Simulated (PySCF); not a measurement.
Ga(NH2tBu)H3, C4H14GaN.
Bonds: Ga1–N2, N2–C3, C3–C4, C3–C5, C3–C6. Hydrogens: H18, H19, H20 on Ga1; H7, H8 on N2; H9, H10, H11 on C4; H12, H13, H14 on C5; H15, H16, H17 on C6.

Method: PBE0-D3(BJ)/def2-SVP geometry optimisation, gas phase in PySCF 2.14.0; density fitting, grid level 1; the optimiser is geomeTRIC in internal coordinates, started from a GFN1-xTB structure with every atom displaced at random (about 0.03 Å).

At the end of the run (lengths in Å): Ga1–H18 1.588, C4–H10 1.100, C4–H11 1.102, C3–C4 1.529, C5–H14 1.099, C4–H9 1.102, N2–H8 1.022, N2–C3–C4 109.0°, Ga1–N2–C3 124.2°, C5–C3–C6 110.8°, C4–C3–C5 110.3°, Ga1–N2–C3–C4 179°, H9–C4–C3–N2 -60°.

Problem. These geometries were met on the way; a selection of coordinates is given. Order them by energy above the end point, lowest first.
A. Ga1–H18 1.585, C4–H10 1.096, C4–H11 1.103, C3–C4 1.527, C5–H14 1.099, C4–H9 1.103, N2–H8 1.021, N2–C3–C4 108.9°, Ga1–N2–C3 124.8°, C5–C3–C6 111.4°, C4–C3–C5 110.3°, Ga1–N2–C3–C4 179°, H9–C4–C3–N2 -61°
B. Ga1–H18 1.576, C4–H10 1.107, C4–H11 1.097, C3–C4 1.536, C5–H14 1.101, C4–H9 1.099, N2–H8 1.020, N2–C3–C4 108.7°, Ga1–N2–C3 125.6°, C5–C3–C6 112.8°, C4–C3–C5 109.8°, Ga1–N2–C3–C4 179°, H9–C4–C3–N2 -63°
C. Ga1–H18 1.587, C4–H10 1.099, C4–H11 1.103, C3–C4 1.528, C5–H14 1.099, C4–H9 1.102, N2–H8 1.022, N2–C3–C4 109.1°, Ga1–N2–C3 124.1°, C5–C3–C6 110.6°, C4–C3–C5 110.3°, Ga1–N2–C3–C4 179°, H9–C4–C3–N2 -60°
D. Ga1–H18 1.470, C4–H10 1.201, C4–H11 1.018, C3–C4 1.595, C5–H14 1.156, C4–H9 1.051, N2–H8 1.073, N2–C3–C4 101.2°, Ga1–N2–C3 127.4°, C5–C3–C6 113.1°, C4–C3–C5 112.2°, Ga1–N2–C3–C4 178°, H9–C4–C3–N2 -68°

Solution. C (0.000 eV), A (0.012 eV), B (0.058 eV), D (0.933 eV).

```
step  E above end (eV)  rms distance from the end, all atoms (Å)  largest force (eV/Å)  rms shift of all bonds from the end (Å)
   4             0.000                                     0.006                 0.074                                    0.001
   2             0.012                                     0.019                 0.265                                    0.003
   1             0.058                                     0.034                 0.830                                    0.008
   0             0.933                                     0.074                 7.100                                    0.055
```

Rows stand in the order of the answer.

Timing: the PBE0-D3(BJ)/def2-SVP geometry optimisation behind this (20 atoms in its input) took 5.9 min of wall time on one thread of Intel Xeon at 2.5 GHz, with a peak memory of 0.74 GiB. The host was shared with other jobs, which can slow a run.
